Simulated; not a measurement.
Reactions of BClH4OSSi, SMILES `BO[SiH](S)Cl`.

Gas-phase electronic energies from the program, PBE0-D4/def2-TZVP geometries. CCSD(T)/CBS is the MP2 limit (def2-TZVPP, def2-QZVPP) plus CCSD(T) − MP2 in def2-TZVPP, frozen cores. This one scheme is used for every species. Functionals use def2-TZVPP. For Ga, Ge outer-core shells are correlated without core-valence functions, which leaves a few kJ/mol of doubt a bond. Scalar relativity is left out up to krypton. One conformer a species, not always the lowest. Close contacts that the SMILES don't draw, and that count in the energies: O···B 1.65 Å in `BC(O)OC`; B···O 1.72 Å in `BOC(B)O`.

```csv
reaction,CCSD/CBS(def2) (kcal/mol),PBE-D4 (kcal/mol),ωB97M-V (kcal/mol),CCSD(T)/CBS(def2) (kcal/mol)
`BO[SiH](S)Cl` + `N[SiH2]F` → `BN[SiH2]F` + `O[SiH](S)Cl`,0.1,-1.3,-0.2,-0.3
`BO[SiH](S)Cl` + `[OH][GaH2]` → `S[SiH](Cl)[O][GaH2]` + `BO`,-8.5,-8.5,-8.8,-8.6
`BO[SiH](S)Cl` + `COC(=N)Cl` → `BOC(=N)Cl` + `CO[SiH](S)Cl`,6.2,6.2,6.1,6.2
`BO[SiH](S)Cl` + `CNBN` → `BNBNC` + `O[SiH](S)Cl`,2.7,1.1,2.5,2.1
`BO[SiH](S)Cl` + `F[SiH2][GeH3]` → `BO[SiH2]S` + `F[SiH](Cl)[GeH3]`,-0.7,-1.0,-0.9,-0.7
`BO[SiH](S)Cl` + `Cl[SiH2][GeH3]` → `S[SiH](Cl)Cl` + `BO[SiH2][GeH3]`,3.3,2.5,2.9,3.0
`BO[SiH](S)Cl` + `C=CCF` → `FC[SiH](S)Cl` + `BOC=C`,38.0,31.5,35.9,37.2
`BO[SiH](S)Cl` + `BC(O)OC` → `BOC(B)O` + `CO[SiH](S)Cl`,6.4,7.2,6.7,6.8
`BO[SiH](S)Cl` + NH₃ → `N[SiH](S)Cl` + `BO`,6.9,4.6,6.0,6.7
`BO[SiH](S)Cl` + `[OH][Al]([Cl])[Cl]` → `B[O][Al]([Cl])[Cl]` + `O[SiH](S)Cl`,-1.5,-1.4,-1.4,-1.3
```

Largest T1 diagnostic: 0.015, for `[OH][GaH2]`.

Wall-clock times of runs on species here (4 to 13 atoms): PBE-D4/def2-TZVPP single point (27 runs), 0.75 to 6 s each on 2 to 4 threads; PBE0-D4/def2-TZVP vibrational analysis (24 runs), 7.5 s to 3.9 min each on 2 to 4 threads, plus one NVIDIA H100 GPU for one of the runs. They ran on various AMD EPYC, Arm Neoverse and Intel Xeon processors (where recorded). Some hosts and some GPUs were shared, and the program was a development build.
